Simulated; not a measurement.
The boron ion B+, 4 electrons, occupied as 1s1 2s2 3s1 (not the ground configuration). All-electron calculation, Dirac Kohn-Sham, RPBE, spin-unpolarised, spherical densities, point nucleus. Program: a radial shooting solver on a logarithmic mesh with Libxc functionals.

Radial electron density D(r) = 4 pi r^2 rho(r):

```
   r/bohr * D(r) (the largest magnitude, 2.96, reaches the edge; | marks zero)
  0.01268 | *
  0.01587 | *
  0.02001 |  *
  0.02524 |    *
  0.03157 |       *
  0.03982 |          *
  0.05021 |               *
  0.06332 |                     *
  0.07922 |                             *
  0.09991 |                                     *
    0.126 |                                              *
   0.1576 |                                                    *
   0.1988 |                                                      *
   0.2507 |                                                  *
   0.3136 |                                        *
   0.3955 |                           *
   0.4988 |                *
   0.6291 |             *
    0.787 |                  *
   0.9925 |                          *
    1.252 |                             *
    1.566 |                      *
    1.975 |            *
    2.491 |      *
    3.116 |    *
    3.929 |     *
    4.955 |   *
    6.249 | *
    7.819 *
     9.86 *
    12.43 *
```

D(r) has 3 maxima, at r = 0.193, 1.19, 3.81 bohr, and minima at 0.609, 2.97 bohr, inside which lie 1.03, 3.11 electrons.

The run behind this took 0.08 s (wall time) on one thread (processor not recorded).
